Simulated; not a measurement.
Neutral darmstadtium inside a hard spherical wall (all orbitals vanish at R), configuration held at [Rn] 5f14 6d9 7s1 and not refilled when levels cross. All-electron calculation, scalar-relativistic Kohn-Sham, r2SCAN, spin-polarised, spherical densities, finite nucleus; open shells are filled with parallel spins first (spin-orbit coupling, left out, can overturn this in heavy ions); meta-GGA in the generalised Kohn-Sham scheme; Fermi nuclear charge, rms radius 6.05 fm (estimated from 0.836 A^(1/3) + 0.57 fm). Program: a radial shooting solver on a logarithmic mesh with Libxc functionals. Eigenvalues in eV for spin up, with the zero of energy where the potential of the charges vanishes at infinity; a dash marks a level that is unbound or too diffuse for the functional's potential to be trusted. A positive occupied level is held by the wall or, in an anion where self-interaction has pushed it up, behind a barrier. The pressure on the wall is -dE/dV.

R (bohr),E (hartree),kinetic (hartree),e(5f),e(6p),e(7s),e(6d),"e(7p, empty)","e(7d, empty)",pressure (GPa)
free,-44680.0488,58219.660,-56.531,-54.160,-8.886,-6.371,-,-,0
12,-44680.0488,58219.660,-56.531,-54.160,-8.886,-6.370,-0.633,2.568,< 0.0001
10,-44680.0487,58219.660,-56.525,-54.154,-8.882,-6.365,-0.543,3.612,0.00190
8,-44680.0478,58219.670,-56.463,-54.094,-8.837,-6.313,-0.211,5.751,0.0521
7,-44680.0446,58219.699,-56.313,-53.948,-8.725,-6.186,0.263,7.810,0.294
4,-44679.6415,58221.985,-50.191,-48.346,-2.751,-1.034,12.420,34.670,96.8
2.5,-44673.7994,58247.585,-21.881,-24.139,44.280,28.308,85.429,139.27,4950
2,-44660.1187,58303.804,11.212,7.632,123.84,71.718,192.49,271.03,29300
1.5,-44597.8741,58539.654,98.150,116.80,386.68,216.96,512.70,634.99,269000

Cost: 9 timed runs behind this took 0.25 to 0.29 s of wall time each (median 0.27 s), on one thread (processor not recorded).
